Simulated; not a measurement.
**Ligand exchange: C4H10Cd + Ga(NH2)3 → C3H9CdN + Ga(CH3)(NH2)2**

Species: C4H10Cd `[CH3][Cd][CH](C)C`, singlet; Ga(NH2)3, singlet; C3H9CdN `C[CH](C)[Cd][NH2]`, singlet; Ga(CH3)(NH2)2, singlet. The partners trade CH3 for NH2: Cd–CH3 and Ga–NH2 bonds give way to Cd–NH2 and Ga–CH3.

Shapes, held fixed at every level: PBE0-D4/def2-TZVP. Programs: an electronic-structure code. Electronic energies: no zero-point or thermal term.

```csv
level,kind,ΔE (kJ/mol),less CCSD(T)/def2-TZVPP
HF/def2-TZVPP,Hartree–Fock,+25.7,+4.8
PBE-D4/def2-TZVPP,GGA,+13.4,-7.5
B3LYP-D4/def2-TZVPP,global hybrid,+16.7,-4.2
BHLYP-D4/def2-TZVPP,global hybrid,+20.9,0.0
r2SCAN0-D4/def2-TZVPP,global hybrid,+19.7,-1.2
wB97M-V/def2-TZVPP,range-separated hybrid,+18.1,-2.8
CCSD(T)/def2-TZVPP,coupled cluster or CI,+20.9,0.0
```

The highest level, CCSD(T)/def2-TZVPP, gives ΔE = +20.9 kJ/mol; the levels span +13.4 to +25.7. The column of differences is taken from that level and isn't an error. No measured value is set beside it here. For atoms past krypton def2 sets carry core potentials with scalar relativity. Relativity is left out for Ga. Outer-core shells of Cd, Ga are correlated, in sets that cover them unevenly.

Run times: 25 timed runs behind this (inputs of 10 to 15 atoms) needed 1.4 to 81 s of wall time each (median 4.2 s), on 2 to 4 threads of AMD EPYC 7R13 (where recorded), plus one NVIDIA H100 GPU for 7 of the runs. Some hosts and some GPUs were shared with other jobs. The program was a development build.
